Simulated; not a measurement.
`C[CH2][AlH][SiH3]` + `C#C[SiH2]S` → `C#C[SiH2][AlH][SiH3]` + `CCS`  (formal exchange of groups at the Al–C bond)

Program: an electronic-structure code. Geometries: PBE0-D4/def2-TZVP. ΔE: electronic, gas phase. CCSD(T)/CBS is the MP2 limit (def2-TZVPP, def2-QZVPP) plus CCSD(T) − MP2 in def2-TZVPP, frozen cores. Each species was taken in one conformer, which may not be the lowest.

`C[CH2][AlH][SiH3]`:

Z-matrix (Å, degrees):
```
C
C 1 1.527
H 1 1.094 2 111.7
H 1 1.094 2 112.3 3 -120.3
H 1 1.094 2 111.7 3 119.3
Al 2 1.961 1 116.6 3 -59.8
H 2 1.099 1 110.5 3 63.0
H 2 1.099 1 110.5 3 177.6
Si 6 2.463 2 119.5 1 -0.3
H 6 1.594 2 119.5 1 179.7
H 9 1.491 6 114.2 2 -179.4
H 9 1.494 6 110.8 2 59.5
H 9 1.494 6 110.9 2 -58.3
```

`C#C[SiH2]S`:

Cartesian coordinates in Å:
```
C 1.795 1.454 0.480
C 0.791 0.842 0.218
Si -0.722 -0.088 -0.176
S -0.169 -2.148 -0.112
H 2.684 1.995 0.711
H -1.206 0.302 -1.523
H -1.770 0.224 0.825
H -1.404 -2.580 -0.423
```

`C#C[SiH2][AlH][SiH3]`:

```xyz
12

C    -0.027   -1.367    1.396
C    -0.512   -1.692    0.308
Si   -1.259   -1.187   -1.298
Al   -0.734    0.556    0.365
Si    1.386    1.693   -0.057
H     0.436   -1.429    2.359
H    -2.589   -1.829   -1.436
H    -0.346   -1.596   -2.392
H    -1.970    1.027    1.238
H     2.116    2.046    1.197
H     2.292    0.817   -0.856
H     1.207    2.961   -0.823
```

`CCS`:

```xyz
9

C    -0.312    0.904    0.116
C     0.140   -0.375   -0.558
S    -0.048   -1.858    0.467
H    -1.353    0.829    0.436
H    -0.220    1.752   -0.569
H     0.295    1.118    0.998
H    -0.468   -0.584   -1.441
H     1.175   -0.304   -0.896
H     0.791   -1.483    1.446
```

```json
{"species": "`C[CH2][AlH][SiH3]`", "CCSD(T)/CBS(def2) energy (Eh)": "-612.59523"}
{"species": "`C#C[SiH2]S`", "CCSD(T)/CBS(def2) energy (Eh)": "-765.33192"}
{"species": "`C#C[SiH2][AlH][SiH3]`", "CCSD(T)/CBS(def2) energy (Eh)": "-900.40976"}
{"species": "`CCS`", "CCSD(T)/CBS(def2) energy (Eh)": "-477.49091"}
```

(1) Work out ΔE.

Largest T1 diagnostic among the species: 0.015.

Results:

(1) ΔE = (-900.40976) + (-477.49091) − (-612.59523) − (-765.33192) = 0.02648 Eh = +69.5 kJ/mol.

The D4 term adds −5.7 kJ/mol with B3LYP and −2.9 kJ/mol with PBE0; it sums over pairs of atoms, weighted by their polarisabilities, and B3LYP, whose exchange is more repulsive, gets the larger term. In def2-TZVPP, CCSD(T) changes the Hartree–Fock value by −41.3 kJ/mol (the triples alone add −9.3 kJ/mol) and MP2 changes it by −36.1 kJ/mol. From PBE to PBE0 (25 % exact exchange), in def2-TZVPP and without D4, ΔE moves by +7.7 kJ/mol.

B3LYP here is the variant with VWN-RPA as its local correlation; programs differ in this.

Wall-clock times of runs on species here (8 to 13 atoms): PBE0-D4/def2-TZVPP single point (4 runs), 1.6 to 5.5 s each; MP2/def2-QZVPP single point (4 runs), 9.5 to 39 s each; CCSD(T)/def2-TZVPP single point (4 runs), 15 s to 3 min each; PBE0-D4/def2-TZVP relaxation (4 runs), 11 s to 3.1 min each; PBE0-D4/def2-TZVP vibrational analysis (3 runs), 50 s to 2 min each. They ran on 2 to 4 threads of various Arm Neoverse and Intel Xeon processors (where recorded). Some hosts were shared, and the program was a development build.
